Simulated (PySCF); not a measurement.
Species: cyclo-(Cl2SiCH2)2, C2H4Cl4Si2.
Z-matrix (Å and degrees, PBE0-D3(BJ)/def2-SVP geometry), rows numbered from 1:
```
Si
Cl  1  2.0587
Cl  1  2.0570  2  110.06
C   1  1.8851  2  113.23  3  -127.77
Si  4  1.8855  1   86.87  2  -115.91
Cl  5  2.0588  4  113.41  1  -118.32
Cl  5  2.0571  4  113.11  1   115.70
C   1  1.8853  2  113.11  3   127.87
H   4  1.1000  1  115.44  2     0.71
H   4  1.1005  1  114.47  2   128.61
H   8  1.1005  1  114.78  2  -128.09
H   8  1.1004  1  115.08  2    -0.24
```

Computed at PBE0/pcSseg-1 (PySCF, non-relativistic), with Q(35Cl) = −0.0817 b: Cl2, 35Cl (I = 3/2): χzz = -43.57 MHz, η = 0.057.

Task: Find the zero-field quadrupole resonance frequencies of 35Cl at Cl2.

Result: From ν = (|χ|/2)√(1 + η²/3): ν = 21.79 MHz (chlorine bonded to Si). For 37Cl the ratio of quadrupole moments, 0.7881, gives 17.18 MHz.

Task: Apply the simplest Townes–Dailey estimate (no s hybridisation, no π bonding), ionic character = 1 − χzz/χ0, where χ0 is the coupling for one missing p electron along the bond: −109.74 MHz for 35Cl.

Result: Cl2 on Si1: 1 − (-43.57)/(-109.74) = 0.60. In this model a purely covalent bond gives χ0 and a free halide ion gives zero; s hybridisation or π bonding, where present, is counted here as ionic character.

In a crystal, neighbours and librations shift these lines. Geometry: PBE0-D3(BJ)/def2-SVP, one conformer, isolated molecule. A larger basis could move these couplings by a tenth or more.

Cost: the PBE0/pcSseg-1 NMR shielding run behind this (12 atoms in its input) took 60 s of wall time on one thread of Arm Neoverse N1, with a peak memory of 1.1 GiB. The host was shared with other jobs, which can slow a run.
